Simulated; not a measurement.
The oxygen ion O+, configuration [He] 2s2 2p3. Method: scalar-relativistic Kohn-Sham, exchange-only B88, spin-polarised, spherical densities, finite nucleus; open shells are filled with parallel spins first; Fermi nuclear charge, rms radius 2.6991 fm; computed with a radial shooting solver on a logarithmic mesh with Libxc functionals.

X-ray form factor f0, the Fourier transform of the density (f0(0) = 7):

sin(theta)/lambda (1/angstrom),f0 (electrons)
0.05,6.864
0.1,6.483
0.15,5.925
0.2,5.278
0.25,4.620
0.3,4.007
0.4,3.022
0.5,2.369
0.6,1.969
0.8,1.574
1,1.377
1.25,1.182
1.5,0.997
2,0.674

Run time: the run behind this took 0.17 s (wall time) on one thread (processor not recorded).
